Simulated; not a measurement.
Results of a calculation; reference values are marked as such.
Ionisation ladder of osmium, from Os XXIII to Os XLIV. Each ion is in the ground configuration listed by NIST, and IE = E(next ion) - E(this ion). Level of theory: scalar-relativistic Kohn-Sham, exchange-only LDA, spin-polarised, spherical densities, point nucleus; open shells are filled with parallel spins first (spin-orbit coupling, left out, can overturn this in heavy ions) (a radial shooting solver on a logarithmic mesh with Libxc functionals).

| species | configuration | E (hartree) | IE, Delta-SCF (eV) | <r> HOMO (bohr) | IE, NIST (eV) | kind | error (eV) |
|---|---|---|---|---|---|---|---|
| Os XXIII | [Kr] 4d10 4f8 | -17037.8204 | 639.16 | 0.464 | 670 | theory | -30.8 |
| Os XXIV | [Kr] 4d10 4f7 | -17014.3316 | 696.70 | 0.454 | 720 | theory | -23.3 |
| Os XXV | [Kr] 4d10 4f6 | -16988.7284 | 744.31 | 0.447 | 770 | theory | -25.7 |
| Os XXVI | [Kr] 4d10 4f5 | -16961.3755 | 793.00 | 0.440 | 820 | theory | -27.0 |
| Os XXVII | [Kr] 4d10 4f4 | -16932.2333 | 842.75 | 0.433 | 870 | theory | -27.2 |
| Os XXVIII | [Kr] 4d10 4f3 | -16901.2626 | 893.54 | 0.427 | 920 | theory | -26.5 |
| Os XXIX | [Kr] 4d10 4f2 | -16868.4256 | 945.33 | 0.421 | 970 | theory | -24.7 |
| Os XXX | [Kr] 4d10 4f1 | -16833.6853 | 998.10 | 0.415 | 1015 | theory | -16.9 |
| Os XXXI | [Kr] 4d10 | -16797.0058 | 1267.2 | 0.429 | 1262 | theory | +5.2 |
| Os XXXII | [Kr] 4d9 | -16750.4364 | 1318.7 | 0.426 | 1311 | theory | +7.7 |
| Os XXXIII | [Kr] 4d8 | -16701.9750 | 1370.6 | 0.423 | 1364 | theory | +6.6 |
| Os XXXIV | [Kr] 4d7 | -16651.6048 | 1423.0 | 0.419 | 1420 | theory | +3.0 |
| Os XXXV | [Kr] 4d6 | -16599.3111 | 1475.7 | 0.416 | 1474 | theory | +1.7 |
| Os XXXVI | [Kr] 4d5 | -16545.0815 | 1542.7 | 0.412 | 1528 | theory | +14.7 |
| Os XXXVII | [Kr] 4d4 | -16488.3867 | 1597.5 | 0.409 | 1606 | theory | -8.5 |
| Os XXXVIII | [Kr] 4d3 | -16429.6792 | 1652.7 | 0.406 | 1660 | theory | -7.3 |
| Os XXXIX | [Kr] 4d2 | -16368.9426 | 1708.3 | 0.403 | 1720 | theory | -11.7 |
| Os XL | [Kr] 4d1 | -16306.1627 | 1764.3 | 0.400 | 1776 | theory | -11.7 |
| Os XLI | [Kr] | -16241.3275 | 2027.5 | 0.400 | 1996 | theory | +31.5 |
| Os XLII | [Ar] 3d10 4s2 4p5 | -16166.8169 | 2083.0 | 0.398 | 2052 | theory | +31.0 |
| Os XLIII | [Ar] 3d10 4s2 4p4 | -16090.2672 | 2137.8 | 0.395 | 2112 | theory | +25.8 |
| Os XLIV | [Ar] 3d10 4s2 4p3 | -16011.7030 | 2208.5 | 0.393 | 2168 | theory | +40.5 |

Reference values: NIST Atomic Spectra Database (exp. = measured, semi-emp. = semi-empirical, theory = theoretical value adopted there). The ionisation energy per charge of the ion left behind rises most, in proportion, at Os XXXI ([Kr] 4d10), from 33.270 to 40.878 eV. Open shells are spherical and high-spin; term and fine-structure splittings are not resolved. Spin-orbit splitting is averaged out at the scalar-relativistic level.

Time and hardware: 23 timed runs behind this needed 0.16 to 0.22 s of wall time each (median 0.18 s), on one thread (processor not recorded).
